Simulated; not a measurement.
Results of the Gaussian-basis code of the program.

Basis-set series for C₂H₅AsS, SMILES `C[As]1CS1`. The species carries charge 0 and has multiplicity 1. The structure was optimised at the PBE0-D4/def2-TZVP level.

| functional | basis | functions | energy (Eh) | HOMO (eV) | LUMO (eV) |
| --- | --- | --- | --- | --- | --- |
| PBE0-D4 | def2-SVP | 103 | -2712.32835 | -6.51 | -0.73 |
| PBE0-D4 | def2-QZVPP | 423 | -2712.90077 | -6.63 | -0.98 |
| ωB97M-V | def2-SVP | 103 | -2712.63218 | -8.64 | 1.30 |
| ωB97M-V | def2-QZVPP | 423 | -2713.20585 | -8.78 | 0.85 |

Question: Give the rows for def2-TZVPP. (Estimate.)

Answer: The calculation gave: 
| functional | basis | functions | energy (Eh) | HOMO (eV) | LUMO (eV) |
| --- | --- | --- | --- | --- | --- |
| PBE0-D4 | def2-TZVPP | 222 | -2712.83605 | -6.59 | -0.89 |
| ωB97M-V | def2-TZVPP | 222 | -2713.14301 | -8.74 | 1.06 |

Positive LUMOs are unbound and depend on the basis. Scalar relativity is left out up to krypton.

Wall-clock times of runs on this molecule (9 atoms): PBE0-D4/def2-SVP single point, 1.1 s; B97M-V/def2-TZVPP single point, 7.5 s; wB97M-V/def2-TZVPP single point, 9.5 s; PBE0-D4/def2-TZVP vibrational analysis, 1.8 min. They ran on 4 threads (processor not recorded). The program was a development build.
